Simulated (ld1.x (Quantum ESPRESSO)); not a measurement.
## Scattering properties, TM semilocal potential for berkelium (Bk)

- Element: Bk
- Generator: ld1.x (Quantum ESPRESSO) 7.5
- Type: norm-conserving Troullier–Martins (semilocal form)
- Functional: BP86
- Relativity: scalar-relativistic
- Frozen core: [Xe] 4f14 5d10 5f8
- Valence charge: 11
- Reference configuration: 6s2 6p6 6d1 7s2 7p0
- Partial waves: 6s (bound): rc 1.55 bohr; 6d (bound): rc 2.20 bohr; 6p (bound): rc 2.70 bohr
- Local potential: the p channel
- Core correction: none

Occupied shells without a wave of their own: 7s. They enter only through the test configuration that unscreens the potential.

The phase is arctan(r·u′/u) with u = r·R(r), unwrapped; energies in Ry, scanned from -6 to 5 Ry. A pole is an energy at which the radial function vanishes at the test radius. The pseudo phase is shifted by a multiple of π to meet the all-electron one at the reference energy, and phase errors are pseudo minus all-electron; the curves can meet again beyond the range given. Levels narrower than the energy grid can be missing from the lists of poles.

Question: For each channel, where are the poles, and over which energies does the pseudopotential scatter like the atom?

Answer:

```csv
channel,radius (bohr),reference energy (Ry),"poles, all-electron","poles, pseudo",unbroken range about the reference energy with phases within 0.05 rad,phase error 1 Ry above the reference energy (rad)
s,2.95,-4.28,"-4.24, 2.19","-4.24, 1.98",below -0.5,-0.000
p,2.95,-1.96,"-1.78, 4.14","-1.78, 3.06",below -0.2,-0.011
d,2.95,-0.15,0.82,0.82,below 2.7,-0.002
```

Phases in the p channel:

```
E (Ry)  all-electron  pseudo
 -6.00         1.421   1.421
 -5.48         1.412   1.412
 -4.96         1.402   1.401
 -4.44         1.389   1.388
 -3.92         1.371   1.369
 -3.40         1.344   1.342
 -2.88         1.294   1.291
 -2.36         1.103   1.097
 -1.84        -1.513  -1.514
 -1.32        -1.731  -1.737
 -0.80        -1.815  -1.829
 -0.28        -1.907  -1.944
  0.24        -2.067  -2.193
  0.76        -2.486  -3.076
  1.28        -3.598  -4.181
  1.80        -4.268  -4.494
  2.32        -4.488  -4.617
  2.84        -4.590  -4.689
  3.36        -4.651  -4.741
  3.88        -4.694  -4.790
  4.40        -4.729  -4.845
  4.92        -4.761  -4.926
```

The calculation behind this took 5.3 s of wall time on one thread (processor not recorded).
